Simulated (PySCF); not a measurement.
Compound: PtCpI(PH3), C5H8IPPt (singlet state).
Cartesian coordinates in Å at the PBE0-D3(BJ)/def2-SVP level; atoms count from 1:
```xyz
16
C5H8IPPt angstrom
Pt     0.278   -0.199   -0.676
C     -0.757   -0.264    1.310
C     -0.289    1.111    1.502
C      1.084    1.099    1.439
C      1.516   -0.285    1.235
C      0.381   -1.130    1.346
H     -1.793   -0.588    1.405
H     -0.930    1.990    1.571
H      1.744    1.965    1.443
H      2.553   -0.615    1.186
H      0.375   -2.218    1.363
I      2.196   -0.021   -2.476
P     -1.247   -0.206   -2.284
H     -0.870    0.225   -3.580
H     -2.434    0.554   -2.101
H     -1.841   -1.451   -2.615
```

The closed-shell ground state was solved at several levels (PySCF, density fitting, gas phase). Atoms past krypton carry effective core potentials; spin–orbit coupling is left out.

| level | basis functions | HOMO (eV) | LUMO (eV) | gap (eV) | dipole (D) |
| --- | --- | --- | --- | --- | --- |
| B3LYP/def2-SVPD | 258 | -5.44 | -2.27 | 3.17 | 4.90 |
| B3LYP/pcSseg-1 (def2-TZVP on I, def2-TZVP on Pt) | 239 | -5.42 | -2.20 | 3.22 | 4.94 |

Question: Estimate the row for PBE0/pcSseg-1 (def2-TZVP on I, def2-TZVP on Pt), a basis of 239 functions; the other rows only guide the guess.

Answer: HOMO -5.64 eV, LUMO -2.03 eV, gap 3.61 eV, dipole 4.98 D.

Question: Over all these levels, which gives the widest orbital gap and which the narrowest?

Answer: PBE0/pcSseg-1 (def2-TZVP on I, def2-TZVP on Pt) (global hybrid, 25 % exact exchange) has the widest, 3.61 eV, and B3LYP/def2-SVPD (global hybrid, 20 % exact exchange) the narrowest, 3.17 eV. Functional and basis both differ between the two, so the spread mixes both effects.

Question: How far do the dipole and the HOMO energy spread over the levels?

Answer: The dipole runs from 4.90 to 4.98 D (mean 4.94 D) and the HOMO from -5.64 to -5.42 eV.

Cost: 3 timed runs behind this (inputs of 16 atoms) took 3 to 23 min of wall time each, on one thread of Intel Xeon at 2.5 GHz. For example: TDDFT B3LYP/def2-SVPD, 23 min. The hosts were shared with other jobs, which can slow a run.
